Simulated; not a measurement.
The numbers below are computed, except where a source is named.
Species: the gallium ion Ga12+. Configuration: [He] 2s2 2p5 3s2 3p6 3d2 (not the ground configuration). Code: a radial shooting solver on a logarithmic mesh with Libxc functionals. Model: scalar-relativistic Kohn-Sham, BLYP, spin-polarised, spherical densities, finite nucleus; open shells are filled with parallel spins first; Fermi nuclear charge, rms radius 3.9973 fm.

Normalised radial functions P(r) = r R(r), r in bohr:

r,3s up,3p up,3d up
0.005566,0.2327,0.0127,0.0001
0.006963,0.2763,0.0191,0.0002
0.008711,0.3240,0.0287,0.0004
0.01099,0.3755,0.0435,0.0007
0.01374,0.4235,0.0646,0.0014
0.0172,0.4641,0.0950,0.0026
0.02151,0.4886,0.1379,0.0048
0.02691,0.4855,0.1970,0.0088
0.03367,0.4411,0.2757,0.0160
0.04212,0.3409,0.3757,0.0288
0.0527,0.1744,0.4951,0.0508
0.06593,-0.0581,0.6244,0.0877
0.08249,-0.3367,0.7429,0.1472
0.1032,-0.6128,0.8160,0.2392
0.1291,-0.8070,0.7959,0.3735
0.1615,-0.8230,0.6323,0.5559
0.2021,-0.5830,0.2942,0.7819
0.2528,-0.0809,-0.1998,1.0280
0.3163,0.5754,-0.7589,1.2487
0.3989,1.1907,-1.2425,1.3841
0.499,1.4883,-1.4536,1.3639
0.6243,1.3900,-1.3413,1.1744
0.781,0.9977,-0.9829,0.8608
0.9771,0.5420,-0.5600,0.5187
1.222,0.2143,-0.2383,0.2459
1.529,0.0584,-0.0718,0.0869
1.913,0.0099,-0.0139,0.0209

3s up: eigenvalue -477.18 eV, 2 radial nodes at r = 0.0627, 0.260 bohr, <r> = 0.578 bohr, 90 % of the charge inside 0.847 bohr. 3p up: eigenvalue -427.04 eV, 1 radial node at r = 0.232 bohr, <r> = 0.574 bohr, 90 % of the charge inside 0.858 bohr. 3d up: eigenvalue -348.57 eV, 0 radial nodes, <r> = 0.536 bohr, 90 % of the charge inside 0.838 bohr.

Cost: the calculation behind this took 0.27 s (wall time) on one thread (processor not recorded).
